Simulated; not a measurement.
Program: an electronic-structure code.

Input:

```yaml
crystal:
  periodic: [false, false, false]
  atoms:
    - { symbol: Ta, position_ang: [0.0, 0.0, 0.0] }
    - { symbol: Cl, position_ang: [2.82, 0.0, 0.0] }
    - { symbol: Cl, position_ang: [0.0, 0.0, 2.47] }
    - { symbol: Cl, position_ang: [0.0, 0.0, -2.47] }
    - { symbol: Cl, position_ang: [-1.235, 2.139, 0.0] }
    - { symbol: Cl, position_ang: [-1.235, -2.139, 0.0] }
    - { symbol: O, position_ang: [0.7315, -1.8635, 1.1725] }
    - { symbol: H, position_ang: [0.1654, -2.662, 0.9237] }
    - { symbol: H, position_ang: [1.9721, -1.3075, 0.8227] }
basis:
  gaussian: { orbitals: def2-SVP }
hamiltonian:
  xc: hf
neb:
  order_check: false
  images: 5
  f_tol: 0.03
  max_iterations: 8
  final_atoms:
    - { symbol: Ta, position_ang: [0.0, 0.0, 0.0] }
    - { symbol: Cl, position_ang: [2.82, 0.0, 0.0] }
    - { symbol: Cl, position_ang: [0.0, 0.0, 2.47] }
    - { symbol: Cl, position_ang: [0.0, 0.0, -2.47] }
    - { symbol: Cl, position_ang: [-1.235, 2.139, 0.0] }
    - { symbol: Cl, position_ang: [-1.235, -2.139, 0.0] }
    - { symbol: O, position_ang: [0.7315, -1.8635, 1.1725] }
    - { symbol: H, position_ang: [0.1654, -2.662, 0.9237] }
    - { symbol: H, position_ang: [1.9721, -1.3075, 0.8227] }
  initial_path: idpp
  optimiser: cg
```

Launched with:

```bash
$ dft run input.yaml --threads 4 --pin off --max-ram 5120MiB --backend cpu --events-out ev --progress --plain --runs-dir out
```

**Question.** Does this input run?

**Answer.** The program refused the input.

```
Error: YAML parse error: error: line 33 column 14: unknown variant `cg`, expected one of quadratic_models, fire, lbfgs
  --> <input>:33:14
   |
31 |     - { symbol: H, position_ang: [1.9721, -1.3075, 0.8227] }
32 |   initial_path: idpp
33 |   optimiser: cg
   |              ^ unknown variant `cg`, expected one of quadratic_models, fire, lbfgs
```

Run time: the run behind this (9 atoms in its input) lasted 0.02 s of wall time on 4 threads of Arm Neoverse V2. The host was shared, so the time is rough. The program was a development build.
